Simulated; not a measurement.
Results of a calculation; reference values are marked as such.
All-electron atom: Pr in [Xe] 4f3 6s2. Level of theory: non-relativistic Kohn-Sham, Wu-Cohen GGA, spin-polarised, spherical densities, point nucleus; open shells are filled with parallel spins first (spin-orbit coupling, left out, can overturn this in heavy ions); relativity is left out, which matters for an element this heavy (a radial shooting solver on a logarithmic mesh with Libxc functionals).

Unscreened Slater integrals over Kohn-Sham orbitals (cm^-1). They are taken over the spin-up orbitals.

| integral | value |
|---|---|
| F0(6s,6s) | 42437 |
| F0(6s,4f) | 55107 |
| G3(6s,4f) | 1952.8 |
| F0(6s,5p) | 53195 |
| G1(6s,5p) | 3296.3 |
| F0(6s,5s) | 53754 |
| G0(6s,5s) | 1935.1 |
| F0(4f,4f) | 193350 |
| F2(4f,4f) | 88857 |
| F4(4f,4f) | 55173 |
| F6(4f,4f) | 39533 |
| F0(4f,5p) | 129970 |
| F2(4f,5p) | 47079 |
| G2(4f,5p) | 27145 |
| G4(4f,5p) | 20418 |
| F0(4f,5s) | 142350 |
| G3(4f,5s) | 28644 |
| F0(5p,5p) | 110390 |
| F2(5p,5p) | 59403 |
| F0(5p,5s) | 116780 |
| G1(5p,5s) | 79633 |
| F0(5s,5s) | 124670 |

Derived for the open shells (J is the average intra-shell exchange parameter used in DFT+U). 4f: F4/F2 = 0.621, F6/F2 = 0.445, J = (286 F2 + 195 F4 + 250 F6)/6435 = 7157 cm^-1.

Cost: the run behind this took 0.25 s (wall time) on one thread (processor not recorded).
